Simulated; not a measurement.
Mc, configuration [Rn] 5f14 6d10 7s2 7p3 (a chosen configuration; the ground configuration is not known). All-electron calculation, non-relativistic Kohn-Sham, PBE, spin-polarised, spherical densities, point nucleus; open shells are filled with parallel spins first (spin-orbit coupling, left out, can overturn this in heavy ions); relativity is left out, which matters for an element this heavy. Program: a radial shooting solver on a logarithmic mesh with Libxc functionals.

Radial electron density D(r) = 4 pi r^2 rho(r):

r (bohr)  D(r) (e/bohr)   spin D(r)
0.002579          51.12  -0.0000562
0.003027          63.55  -0.0000510
0.003552          77.63  -0.0000280
0.004168          92.91   0.0000279
0.004892          108.6    0.000142
0.005787          124.3    0.000365
0.006791          137.1    0.000737
0.007969          146.1     0.00134
0.009352          150.5     0.00228
0.01097           150.1     0.00367
0.01288           146.4     0.00556
0.01511           142.6     0.00796
0.01788           143.0      0.0108
0.02098           151.7      0.0132
0.02462           169.6      0.0145
0.02889           192.8      0.0136
0.0339            213.6     0.00983
0.03979           223.1     0.00376
0.04707           217.6    -0.00221
0.05523           204.9    -0.00312
0.06481           198.7     0.00377
0.07606           207.6      0.0161
0.08926           223.9      0.0247
0.1047            227.5      0.0199
0.1239            206.4     0.00387
0.1454            179.0    -0.00198
0.1706            170.8      0.0160
0.2002            181.3      0.0402
0.235             178.8      0.0358
0.2758            143.0     0.00668
0.3262            94.49     0.00762
0.3828            75.20      0.0564
0.4492            81.76      0.0808
0.5272            84.11      0.0324
0.6186            67.64    -0.00559
0.726             45.25      0.0672
0.852             31.52       0.187
1.008             26.06       0.186
1.183             21.93      0.0410
1.388             15.99     -0.0481
1.629             10.05       0.110
1.911             5.988       0.499
2.243             3.863       0.930
2.653             2.755        1.20
3.114             2.011        1.16
3.654             1.321       0.897
4.288            0.7368       0.555
5.032            0.3417       0.279
5.905            0.1318       0.115
6.985           0.03921      0.0361
8.197          0.009665     0.00922
9.619          0.001779     0.00173
11.29         0.0002342    0.000231

D(r) has 5 maxima, at r = 0.00997, 0.0408, 0.0998, 0.215, 0.498 bohr, and minima at 0.0164, 0.0643, 0.165, 0.389 bohr, inside which lie 1.88, 11.38, 31.88, 61.97 electrons.

Cost: the calculation behind this took 0.41 s of wall time on one thread (processor not recorded).
